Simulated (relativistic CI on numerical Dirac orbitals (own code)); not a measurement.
Calculated at this level of theory: Dirac-Coulomb-Breit CI, orbitals from a KLI potential per configuration, model QED (radiative potential, 1s self-energy scaled to tabulated hydrogen-like ionisation energies), unscaled Slater integrals (own radial code, finite nucleus).

The strongest absorption lines from the ground level of an ion, among the configurations computed and to levels below about 2080 eV (vacuum wavelength in nm, gf): 1.0437 (0.47), 1.0580 (0.88), 1.0660 (1.6), 1.0767 (1.4), 1.1467 (0.1), 1.1696 (0.36), 2.4294 (0.78), 2.5411 (0.2).

(1) Which ion is it?
A. Ra70+
B. Pb66+
C. Ra74+
D. Ra72+

## Answers

(1) D. Ra72+ has 16 electrons and the ground level 3s2 3p4 3P_2; the strongest line goes to 3s2 3p3 3d 3D°_2. The pattern of lines fixes the number of electrons, and along that sequence the line energies rise steadily with the charge (about as its square where n changes within one kind of shell, about linearly where n is kept but much faster in heavy ions where fine structure, which grows about as Z⁴, sets the gap, and irregularly where shells cross), which fixes Z. Configurations outside the model, such as inner-shell arrays, can give stronger lines. At this charge energies of transitions that change n are usually good to better than 1 %, and those within a shell (Δn = 0) to a few per cent.

LS names give the leading component of a level, which can be under half, so a name can repeat, a term be missing and a line seem to break the LS rules.

Cost: the run behind this took 2.7 s on one thread of Arm Neoverse V1. The host was shared, so the time is rough.
